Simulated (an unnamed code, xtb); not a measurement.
Breaking the C5–H7 bond in C2H5B (SMILES BC=C) (multiplicity 1 held, fragments rigid). Energies count from the point at 1.086 Å.
Geometry at that point (charge 0, multiplicity 1):
```xyz
8

B     -0.19234     0.13481     1.34229
H     -0.50441     1.28521     1.41150
H     -0.13703    -0.51541     2.34022
C      0.12717    -0.46654    -0.03329
C      0.06087     0.27672    -1.14769
H      0.41542    -1.50959    -0.14141
H      0.28057    -0.11862    -2.13458
H     -0.22108     1.32325    -1.10132
```

| level | energy at R = 3.474 Å (kcal/mol) | cost |
|---|---|---|
| GFN2-xTB | 127.57 | - |
| R-HF/cc-pVDZ | 197.54 | - |
| U-HF/cc-pVDZ | 89.78 | - |
| R-MP2/cc-pVDZ | 143.11 | - |
| R-SCS-MP2/cc-pVDZ | 136.38 | - |
| U-SCS-MP2/cc-pVDZ | 120.07 | - |
| R-CCSD/cc-pVDZ | 125.28 | - |
| R-CCSD(T)/cc-pVDZ | 102.41 | - |
| U-CCSD(T)/cc-pVDZ | 112.76 | - |
| CASSCF(2,2)/cc-pVDZ | 104.56 | - |
| SC-NEVPT2 on CASSCF(2,2)/cc-pVDZ | 111.39 | ×1 |
| FIC-NEVPT4(SD) on CASSCF(2,2)/cc-pVDZ | 112.10 | ×1 |
| FIC-MRCISD on CASSCF(2,2)/cc-pVDZ | 111.85 | - |
| FIC-MRCISD+Q on CASSCF(2,2)/cc-pVDZ | 112.24 | ×1 |

The rows run from 89.78 (U-HF/cc-pVDZ) to 197.54 kcal/mol (R-HF/cc-pVDZ). Beside the NEVPT and MRCI rows (111.39 to 112.24 kcal/mol), R-CCSD ends too high (125.28) and R-CCSD(T), whose triples correction overshoots, too low (102.41): this is a failure of coupled cluster on a closed-shell reference at so long a bond, not the bond's true energy.

R- and RO- levels are restricted; in cc, def2 and unpolarised 6-31G sets they are followed outwards from rest. U- levels take the lowest unrestricted solution at each point, which mixes spins at long bonds. Active spaces are followed from a long bond inwards. Levels need not reach the same state.

Cores are frozen in the correlated methods.

Doubts at one or more of the structures used: a restricted determinant that unrestricted orbitals would lower (R-HF/cc-pVDZ, R-MP2/cc-pVDZ, R-SCS-MP2/cc-pVDZ, R-CCSD/cc-pVDZ, R-CCSD(T)/cc-pVDZ); a spin-contaminated determinant (U-HF/cc-pVDZ, U-SCS-MP2/cc-pVDZ, U-CCSD(T)/cc-pVDZ); other coupled-cluster roots lie near (R-CCSD/cc-pVDZ, R-CCSD(T)/cc-pVDZ); T1 above 0.05 (R-CCSD/cc-pVDZ, R-CCSD(T)/cc-pVDZ).

Run with the unnamed code with Gaussian orbitals; xtb for the GFN methods.  The GFN methods have no spin term and hold the electronic entropy of 300 K.

Costs are rough ratios of core time to FIC-NEVPT4(SD) on CASSCF(2,2)/cc-pVDZ (about 3 s over the structures, on one shared machine); a dash marks a level with no comparable run of its own.
